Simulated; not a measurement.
Question: Name a neutral molecule of B, C, N and H with HOMO energy (B3LYP/def2-TZVPP) between -7.35 and -7.05 eV and HOMO–LUMO gap (ωB97M-V/def2-TZVPP) between 11.60 and 11.90 eV (PBE0-D4/def2-TZVP geometry).

Answer: `CNB(C)C` (-7.15 eV, 11.82 eV); `BN(C)C` (-7.22 eV, 11.64 eV); `BN(C)CC` (-7.18 eV, 11.63 eV); `CC(C)B(N)C(C)C` (-7.31 eV, 11.89 eV). Other molecules can fit too; these were computed, each in one conformer that needn't be the lowest.

B3LYP here is the variant with VWN-RPA as its local correlation; programs differ in this.

Wall times of runs on species here: PBE0-D4/def2-TZVP vibrational analysis (3 runs), 3.6 to 17 min each. They ran on 2 to 4 threads of Arm Neoverse V2 or Intel Xeon at 2.5 GHz (where recorded). Some shared hosts; development build.
